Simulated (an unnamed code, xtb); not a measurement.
Breaking the C4–H5 bond in CH5Bi (SMILES [CH3][BiH2]) (multiplicity 1 held, fragments rigid). Energies count from the point at 1.088 Å.
Geometry at that point (charge 0, multiplicity 1):
```xyz
7

Bi    -0.11442    -0.13876     0.14265
H      0.10110    -1.45635    -1.06584
H     -1.63440     0.37933    -0.67232
C      1.15924     1.32397    -1.06349
H      0.99503     2.32409    -0.66816
H      0.87591     1.28056    -2.11059
H      2.20387     1.04548    -0.94227
```

R- and RO- levels are restricted; in cc, def2 and unpolarised 6-31G sets they are followed outwards from rest. Unrestricted levels (U-) break spin symmetry where that is lower. Active spaces are followed from a long bond inwards. Levels need not reach the same state.

Frozen-core correlation. Filled d and f shells under p-block atoms count as core.

Run with the unnamed code (Gaussian orbitals); xtb for the GFN methods.  In def2 rows elements past Kr take small-core potentials, without spin–orbit coupling. The GFN methods have no spin term and hold the electronic entropy of 300 K.

```csv
level,energy at R = 3.481 Å (kJ/mol)
GFN2-xTB,558.1
R-HF/def2-SVP,784.5
U-HF/def2-SVP,378.4
R-MP2/def2-SVP,…
U-CCSD/def2-SVP,469.8
R-CCSD(T)/def2-SVP,413.1
U-CCSD(T)/def2-SVP,472.4
"CASSCF(2,2)/def2-SVP",…
"FIC-MRCISD+Q on CASSCF(2,2)/def2-SVP",468.6
```

At this stretch the R-CCSD(T) value, 413.1 kJ/mol, falls well below U-CCSD(T) and FIC-MRCISD+Q: this is a failure of coupled cluster on a closed-shell reference as the bond breaks, not the bond's true energy.

Task: Some entries are withheld; supply them.

Result: 
- R-MP2/def2-SVP, energy at R = 3.481 Å (kJ/mol): 627.2
- CASSCF(2,2)/def2-SVP, energy at R = 3.481 Å (kJ/mol): 425.4

Doubts at one or more of the structures used: a restricted determinant that unrestricted orbitals would lower (R-HF/def2-SVP, R-MP2/def2-SVP, R-CCSD(T)/def2-SVP); a spin-contaminated determinant (U-HF/def2-SVP, U-CCSD/def2-SVP, U-CCSD(T)/def2-SVP); other coupled-cluster roots lie near (R-CCSD(T)/def2-SVP); T1 above 0.05 (R-CCSD(T)/def2-SVP).

The unnamed code is a first-principles code.
